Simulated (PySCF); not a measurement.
C3H9BO.
SMILES: `CB(C)CO`

Jobs on this species (14 atoms, 40 electrons) with PySCF (density fitting). Hardware of each: an Arm Neoverse V1 with one thread, on a shared host. Other jobs ran on the host; a repeat could differ by tens of per cent or more. Peak memory is the resident size of the whole Python process, interpreter and libraries included.

```tsv
level and settings	work	basis functions	SCF cycles	wall time	peak memory
delta-SCF UKS PBE, pcX-2 on the ionised atom, pcseg-1 elsewhere, spin-free X2C	ΔSCF core ionisation, 4 holes	146	?	?	?
delta-SCF UKS SCAN, pcX-1 on the ionised atom, pcseg-1 elsewhere, spin-free X2C	ΔSCF core ionisation, 4 holes	125	63	22 s	0.56 GiB
delta-SCF UKS SCAN, pcX-2 on the ionised atom, pcseg-1 elsewhere, non-relativistic	ΔSCF core ionisation, 4 holes	146	64	26 s	0.56 GiB
delta-SCF UKS HF, pcX-2 on the ionised atom, pcseg-1 elsewhere, spin-free X2C	ΔSCF core ionisation, 4 holes	146	55	13 s	0.56 GiB
delta-SCF UKS B3LYP, pcX-2 on the ionised atom, pcseg-1 elsewhere, spin-free X2C	ΔSCF core ionisation, 4 holes	146	58	26 s	0.56 GiB
delta-SCF UKS SCAN, def2-TZVP on the ionised atom, pcseg-1 elsewhere, spin-free X2C	ΔSCF core ionisation, 4 holes	132	64	25 s	0.56 GiB
PBE0-D3(BJ)/def2-SVP, grid level 1	geometry optimisation from a GFN2-xTB start shaken at random	115	38	26 s	0.47 GiB
delta-SCF UKS SCAN, pcX-2 on the ionised atom, pcseg-1 elsewhere, spin-free X2C	ΔSCF core ionisation, 4 holes	146	63	27 s	0.51 GiB
delta-SCF UKS PBE0, pcX-2 on the ionised atom, pcseg-1 elsewhere, spin-free X2C	ΔSCF core ionisation, 4 holes	146	59	25 s	0.56 GiB
```

Task: Fill in the missing figures.

Result: 
- delta-SCF UKS PBE, pcX-2 on the ionised atom, pcseg-1 elsewhere, spin-free X2C; ΔSCF core ionisation, 4 holes: 16 s, 0.56 GiB, 64 SCF cycles

Task: What do all jobs in the table cost together?

Result: About 3.4 min; the longest takes about 13 % of that, and about 2.1 times as long as the shortest.
